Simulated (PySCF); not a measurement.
A GIAO shielding run with PySCF 2.14.0 with density-fitted response routines (density fitting, scalar relativity only through the core potential, gas phase) on In(THF)Cl3, C4H8Cl3InO:

```
$ OMP_NUM_THREADS=1 python probes_run.py task.json out

{"job": {"kind": "nmr", "xc": "wB97X-D", "basis": {"default": "pcSseg-1", "In": "def2-TZVP"}, "pop": false}, "charge": 0, "multiplicity": 1}
In     0.342977     0.314488    -2.420705
O      0.525415     0.750313    -0.229560
C      1.214660    -0.214142     0.581742
C      0.113150    -1.103710     1.153772
C     -1.162225    -0.237436     1.062841
C     -0.675139     1.087027     0.485084
H      1.756537     0.341387     1.364411
H      1.949114    -0.720869    -0.059153
H     -0.001430    -2.008317     0.541616
H      0.348713    -1.413078     2.181063
H     -1.885644    -0.704508     0.380601
H     -1.652819    -0.091437     2.034594
H     -1.354735     1.575937    -0.226048
H     -0.400522     1.813380     1.267446
Cl     2.621364     0.049296    -2.885496
Cl    -0.875653     2.244358    -2.942448
Cl    -0.892303    -1.683269    -2.229499
```

Hardware: 1 thread of an Arm Neoverse V2, shared host. The job also computes ring-centre shieldings.

**Question.** How large is the calculation?

**Answer.** 112 electrons, 247 basis functions and 1329 auxiliary functions.

**Question.** How long does it take, and how much memory does it need?

**Answer.** 85 s of wall time, with 14 SCF cycles and 6 response iterations; peak memory 1.6 GiB. Times on a shared host scatter by some tens of per cent.

**Question.** And these other runs on the same molecule and hardware: GIAO shielding at PBE0/pcSseg-1 (def2-TZVP on In)?

**Answer.** PBE0/pcSseg-1 (def2-TZVP on In): 247 functions, 72 s.
